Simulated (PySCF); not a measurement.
## A run with a changed setting

The sound run of Ra(OH)2 (singlet) uses PySCF 2.14.0, RKS PBE0, Ra CRENBL with ECP78, O def2-SVP, H def2-SVP; non-relativistic Hamiltonian with scalar-relativistic core potentials where named; density fitting; no spin-orbit coupling, grid (50, 194), threshold 1e-8 and 55 cycles at the relaxed geometry. This run, with dm0 from free metal ions and neutral atoms, differs:

```python
mol = gto.M(atom='''
Ra     0.38510    -1.14390     0.07777
O     -0.03449     0.23406     1.92905
H     -0.27690     0.99366     2.46169
O     -0.03449    -0.02918    -1.94298
H     -0.27690     0.65134    -2.57353''',
    basis={'Ra': 'CRENBL', 'O': 'def2-SVP', 'H': 'def2-SVP'},
    ecp={'Ra': 'CRENBL'},
    charge=0, spin=0)
mf = dft.RKS(mol, xc='PBE0')
mf.grids.atom_grid = (15, 26)
mf = mf.density_fit()  # fitting sets: Ra AutoAux, O def2-universal-JKFIT, H def2-universal-JKFIT
mf.conv_tol = 1e-08; mf.max_cycle = 55
mf.kernel(dm0)
mf.nuc_grad_method().kernel()
```

Q: What was changed, and how did it end?

A: The integration grid was changed. It converged in 11 cycles, 1.228 eV from the sound run, largest force component 1.98 eV/Å. These settings are unsound on purpose: the numbers aren't the compound's.
```
init E= -184.081083459914
cycle= 1 E= -169.313055422985  delta_E= 14.8  |g|= 4.32  |ddm|= 17.9
cycle= 2 E= -160.530739524696  delta_E= 8.78  |g|= 5.94  |ddm|= 20.4
cycle= 3 E= -175.057334058362  delta_E= -14.5  |g|= 1.38  |ddm|= 8.44
cycle= 4 E= -175.403487556548  delta_E= -0.346  |g|= 0.493  |ddm|= 3.82
cycle= 5 E= -175.466387307636  delta_E= -0.0629  |g|= 0.245  |ddm|= 1.24
...
cycle= 9 E= -175.481801432317  delta_E= -9.24e-07  |g|= 0.000488  |ddm|= 0.00877
cycle= 10 E= -175.481801488243  delta_E= -5.59e-08  |g|= 0.000148  |ddm|= 0.000932
cycle= 11 E= -175.481801492428  delta_E= -4.19e-09  |g|= 4.51e-05  |ddm|= 0.000164
Extra cycle  E= -175.481801491478  delta_E= 9.5e-10  |g|= 8.29e-05  |ddm|= 0.000213
converged SCF energy = -175.481801491478
```

Run from Python with OMP_NUM_THREADS=2; the lines above give its settings. Where DIIS fails, smearing, a level shift and second-order steps follow.
It took 1.2 s on 2 threads of Intel(R) Xeon(R) Platinum 8488C (Sapphire Rapids), on a shared host.
